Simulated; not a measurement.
Total energies of ReCp(CO)2(NHMe2) (C₉H₁₂NO₂Re) from the program at PBE-D4/def2-TZVP, gas phase (1 Eh = 27.2114 eV = 2625.5 kJ/mol). The reference geometry is relaxed at PBE-D4/def2-SVP.

```
                state                    geometry  energy (Eh)
     charge 0 singlet                   reference   -633.40325
     charge 1 doublet                   reference   -633.14892
    charge -1 doublet                   reference   -633.37817
    charge -1 doublet  relaxed at PBE-D4/def2-SVP   -633.39418
     charge 0 triplet  relaxed at PBE-D4/def2-SVP   -633.32210
free Re atom (sextet)                           –    -78.20506
free C atom (triplet)                           –    -37.79597
free H atom (doublet)                           –     -0.49962
free O atom (triplet)                           –    -75.00967
free N atom (quartet)                           –    -54.53214
```

In the def2 sets Re takes a core potential; there is no spin–orbit coupling.

**Question.** Work out the vertical ionisation energy to the doublet.

**Answer.** E(charge 1 doublet) − E(charge 0 singlet) = -633.14892 − (-633.40325) = 0.25433 Eh = 6.92 eV. For comparison, −ε of the highest occupied level is 4.47 eV at this level, 2.45 eV less.

**Question.** Work out the vertical electron affinity, to the doublet.

**Answer.** E(charge 0 singlet) − E(charge -1 doublet) = -633.40325 − (-633.37817) = -0.02508 Eh = -0.68 eV; negative, so the extra electron isn't bound. The basis lacks diffuse functions, which makes affinities too small.

**Question.** Give the fundamental gap IE − EA, the Mulliken electronegativity (IE + EA)/2 and the hardness (IE − EA)/2.

**Answer.** From the values in Eh: IE − EA = 0.25433 − (-0.02508) = 0.27941 Eh = 7.60 eV; (IE + EA)/2 = 3.12 eV; (IE − EA)/2 = 3.80 eV. The HOMO–LUMO gap of the same run is 3.18 eV, 4.42 eV smaller than the fundamental gap.

**Question.** How much does the charge -1 doublet relax, and what is the adiabatic electron affinity?

**Answer.** Relaxation: -633.37817 − (-633.39418) = 0.01601 Eh = 0.44 eV. Adiabatic electron affinity: -0.00907 Eh = -0.25 eV, without zero-point energy. Bonds change on the way (1 lost, 0 formed), so the relaxed form is another species. 

**Question.** Which of the charge 0 states is lowest, and how far above it are the others?

**Answer.** The singlet. triplet: -633.32210 − (-633.40325) = 0.08115 Eh = 213.1 kJ/mol. A quintet, which d6 allows, wasn't run and may lie lower.

**Question.** What is the binding energy per atom against free atoms?

**Answer.** Atoms: 1 × (-78.20506) + 9 × (-37.79597) + 12 × (-0.49962) + 2 × (-75.00967) + 1 × (-54.53214) = -628.91571 Eh. Binding: -628.91571 − (-633.40325) = 4.48754 Eh = 122.11 eV, or 4.88 eV for each of 25 atoms (no zero-point energy, no counterpoise term).

At PBE-D4/def2-TZVP the highest occupied level of the charge -1 doublet lies above zero (up to 2.68 eV). By energy differences it is unbound by 0.68 eV (vertical, against the charge 0 singlet, at PBE-D4/def2-TZVP) and held by the finite basis. At PBE-D4/def2-TZVP the highest occupied level of the relaxed charge -1 doublet lies above zero (up to 1.26 eV). By energy differences it is unbound by 0.25 eV (each at its own geometry, against the charge 0 singlet, at PBE-D4/def2-TZVP) and held by the finite basis.

Run times: 5 timed runs behind this (PBE-D4/def2-TZVP single point; inputs of 25 atoms) took 23 to 33 s of wall time each (median 27 s), on 4 threads of AMD EPYC 7R43. Launch command: `dft run in.yaml --threads 4 --pin off --events-out ev --progress --plain --max-ram 9574MiB`. The hosts were shared, and the program was a development build.
